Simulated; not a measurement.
Task: Charge is removed step by step from the 5d3/2 level of the hafnium ion Hf+, starting from [Xe] 4f14 5d(3/2: 1, 5/2: 0) 6s2. All-electron calculation, Dirac Kohn-Sham, PBEsol, spin-unpolarised, spherical densities, finite nucleus; Fermi nuclear charge, rms radius 5.347 fm. Program: a radial shooting solver on a logarithmic mesh with Libxc functionals. At the starting occupation the eigenvalue is -10.997 eV. Estimate the energy to remove one whole electron from this level, the eigenvalue at the end, and how far E(n) bends from a straight line.

Result: Delta-SCF 15.849 eV; final eigenvalue -20.951 eV; the deviation from the straight line is -1.245 eV at 0.5 electron removed, the largest on the grid computed. Slater's transition state (half an electron removed) gives 15.787 eV. Integrating minus the eigenvalue over the occupation (Janak's theorem) gives 15.849 eV. The mean slope of the eigenvalue, de/dn, is 9.95 eV per electron.

Run times: 11 timed runs behind this took 0.19 to 0.23 s of wall time each (median 0.2 s), on one thread (processor not recorded).
